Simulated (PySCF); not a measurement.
Molecule: SMILES Br[Si@@H](C)C#[C][GeH3], C3H7BrGeSi.

Geometry (Å), atoms numbered from 1 in this order:
```xyz
13

C    -2.5796    0.7729   -0.0950
Si   -1.5271   -0.6498   -0.7593
Br   -2.0167   -2.4824    0.4388
C     0.2720   -0.3332   -0.4892
C     1.4531   -0.1592   -0.2846
Ge    3.3028    0.1128    0.0258
H    -3.6390    0.5345   -0.1501
H    -2.3438    0.9865    0.9450
H    -2.4118    1.6806   -0.6670
H    -1.8036   -1.0130   -2.1439
H     3.7173    1.3571   -0.6840
H     3.5252    0.2559    1.4911
H     4.0468   -1.0621   -0.5065
```

Frames of a GFN2-xTB Langevin trajectory at 200 K; GIAO PBE0/pcSseg-1 shieldings in PySCF 2.14.0 with density-fitted response routines, gas phase, non-relativistic; equivalent atoms averaged within each frame.

Shifts are taken against calculated references (same method and geometry level): ¹³C (σ = 186.93 ppm), ²⁹Si (σ = 349.16 ppm), ¹H (σ = 31.72 ppm) against TMS; ⁷⁹Br (σ = 2622.05 ppm) vs HBr; ⁷³Ge (σ = 1330.96 ppm) vs GeMe4. The references are static minima.

**Question.** How do the shifts (ppm) fluctuate along the trajectory?

**Answer.** 
```
         time (fs)     C4     C5   C1    Si2  Br3   Ge6   H10  H11/H12/H13  H7/H8/H9
               250  119.1  117.7  0.4  -14.6   50  -280  5.61         3.87      0.57
               425  117.2  116.2  4.8  -19.9   11  -293  5.28         4.35      0.76
               625  118.6  117.8  5.8  -15.6   46  -258  6.60         4.24      0.96
               800  128.0  116.5  2.5   -8.7   91  -286  6.02         4.39      0.66
              1000  116.9  115.0  4.6  -14.3   37  -290  5.56         3.68      0.55
    mean of frames  120.0  116.6  3.6  -14.6   47  -281  5.82         4.11      0.70
standard deviation    4.6    1.1  2.2    4.0   29    14  0.51         0.31      0.17
```

5 frames give an uncertainty of the mean of about the standard deviation over 2.2 at best, since frames this close in time may not be independent; classical motion lacks zero-point vibration, and the reference would need the same averaging.

Cost: 5 timed runs behind this (PBE0/pcSseg-1 NMR shielding; inputs of 13 atoms) took 46 to 63 s of wall time each (median 48 s), on one thread of Arm Neoverse N1. The hosts were shared with other jobs.
